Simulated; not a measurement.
`CO[Si](O)(Cl)Br` and `CO[Si](C)(O)Br` differ in one atom or group.

PBE0-D4/def2-TZVP geometries, multiplicity 1. Each molecule was computed in one conformer, which needn't be the lowest.

Scalar relativity is left out up to krypton.

```csv
property,`CO[Si](O)(Cl)Br`
HOMO–LUMO gap (ωB97M-V/def2-TZVPP) / eV,12.79
HOMO–LUMO gap (B3LYP/def2-TZVPP) / eV,8.21
HOMO–LUMO gap (PBE/def2-TZVPP) / eV,6.39
HOMO energy (ωB97M-V/def2-TZVPP) / eV,-10.81
HOMO energy (B3LYP/def2-TZVPP) / eV,-8.29
LUMO energy (PBE0/def2-TZVPP) / eV,0.23
```

(1) Give the same properties after the change, and the shifts. (Best estimate.)

Results:

(1) Computed: 
```tsv
property	`CO[Si](C)(O)Br`	shift
HOMO–LUMO gap (ωB97M-V/def2-TZVPP) / eV	12.80	0.01
HOMO–LUMO gap (B3LYP/def2-TZVPP) / eV	8.44	0.23
HOMO–LUMO gap (PBE/def2-TZVPP) / eV	6.77	0.38
HOMO energy (ωB97M-V/def2-TZVPP) / eV	-10.54	0.27
HOMO energy (B3LYP/def2-TZVPP) / eV	-8.01	0.28
LUMO energy (PBE0/def2-TZVPP) / eV	0.78	0.55
```

With PBE0 the HOMO rises by 0.27 eV and the LUMO rises by 0.55 eV, so the gap widens by about 0.28 eV. PBE moves the HOMO by 0.26 eV and ωB97M-V by 0.27 eV.

B3LYP here is the variant with VWN-RPA as its local correlation; programs differ in this.

Spin–orbit coupling is left out; it splits and shifts lone-pair levels of the heavy atoms by tenths of an eV.

Positive LUMOs are unbound, so they and the gaps depend on the basis.

Wall times of runs on species here (10 to 13 atoms): wB97M-V/def2-TZVPP single point (2 runs), 6 to 7.5 s each; PBE0-D4/def2-TZVPP single point (2 runs), 5.5 to 9 s each; PBE0-D4/def2-TZVP relaxation (2 runs), 51 to 78 s each. They ran on one NVIDIA H100 GPU, with 2 threads of AMD EPYC 7R13. The hosts and some GPUs were shared, so the times are rough. The program was a development build.
